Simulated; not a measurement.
`[F][Al]([SH])[Br]` + `N=CF` → `[F][AlH][Br]` + `N=C(F)S`  (formal exchange of groups at the Al–S bond)

Computed with an electronic-structure code on PBE0-D4/def2-TZVP structures; ΔE is electronic, products minus reactants. CCSD(T)/CBS is the MP2 limit (def2-TZVPP, def2-QZVPP) plus CCSD(T) − MP2 in def2-TZVPP, frozen cores. This one scheme is used for every species. DFT in def2-TZVPP. B3LYP here is the variant with VWN-RPA as its local correlation; programs differ in this. For Br outer-core shells are correlated without core-valence functions, which leaves a few kJ/mol of doubt a bond. Scalar relativity is left out up to krypton. One conformer a species, not always the lowest.

**Question.** Is it downhill or uphill in electronic energy at CCSD(T)/CBS, and by how much? (Best estimate.)

**Answer.** Computed: Uphill: ΔE = +36.1 kcal/mol.

**Question.** What do these levels give: PBE-D4, B97M-V, ωB97M-V, PBE-QIDH, B3LYP, CCSD(T)/def2-SVP? (Best estimate.)

**Answer.** The program gave: PBE-D4 32.4, B97M-V 32.4, ωB97M-V 34.8, PBE-QIDH 35.8, B3LYP 33.9, CCSD(T)/def2-SVP 35.2 kcal/mol.

Largest T1 diagnostic among the species: 0.014.

Leaving LDA and LC-ωPBE aside and taking each functional with its dispersion term where it has one, the values, not all of them listed here, spread over 4.5 kcal/mol, from revPBE-D4 to BHLYP-D4. LDA lies −1.5 kcal/mol from PBE without D4. From r2SCAN to r2SCAN0 (25 % exact exchange), in def2-TZVPP and without D4, ΔE moves by +1.4 kcal/mol. In def2-TZVPP, CCSD(T) changes the Hartree–Fock value by −1.7 kcal/mol (the triples alone add −0.7 kcal/mol) and MP2 changes it by −1.4 kcal/mol.

Wall-clock times of runs on species here (4 to 6 atoms): CCSD(T)/def2-SVP single point (4 runs), 0.4 to 6.5 s each on 2 threads; PBE-D4/def2-TZVPP single point (4 runs), 0.55 to 9.5 s each on 2 threads; MP2/def2-QZVPP single point (2 runs), 2.8 to 7 s each on 2 threads; CCSD(T)/def2-QZVPP single point (2 runs), 2.1 to 5.7 min each on 2 threads, plus one NVIDIA H100 GPU for one of the runs. The processor was Arm Neoverse V2 (where recorded). Some hosts and some GPUs were shared with other jobs. The program was a development build.
